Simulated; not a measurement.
Trial structure: H2OSi3, drawn as [SiH]O[Si]#[SiH].

```xyz
6

Si     0.5084    -0.4666     0.0986
O     -1.0087    -1.2355     0.4495
Si    -2.4205    -0.2698     0.7507
Si     2.1730     0.3794    -0.2866
H     -2.7090     0.5605    -0.4284
H      3.4568     1.0320    -0.5837
```
Charge 0, spin multiplicity 1.

Describe the outcome of relaxing it with PBE0/def2-TZVP, restricted.

After 36 energy evaluations the energy has fallen by 55.6 kcal/mol and it rearranges. Against the intended bonding: Newly counted as bonds: Si1–H6 (3.38 → 1.72 Å). The end point (Cs): minimum.

Final geometry:
Bond lengths (Å): Si1–O2 1.615, Si1–Si4 2.108, Si1–H6 1.723, O2–Si3 1.663, Si3–H5 1.536, Si4–H6 1.661; angles (°): O2–Si1–Si4 164.0, O2–Si1–H6 113.8, Si4–Si1–H6 50.2, Si1–O2–Si3 166.9, O2–Si3–H5 95.8, Si1–Si4–H6 52.8, Si1–H6–Si4 77.0.

Another start of this set ends 36.5 kcal/mol lower at this level (O1[Si]2=[SiH][Si@@H]12; C1). Bonds are judged by distance (1.2 times the sum of covalent radii, 1.32 for bridging hydrogen, 1.5 where pieces are held stiffly; atoms across a flat four-ring of two O, N, S or halogen bridges, and doubly bridged s-block atoms, are not joined).
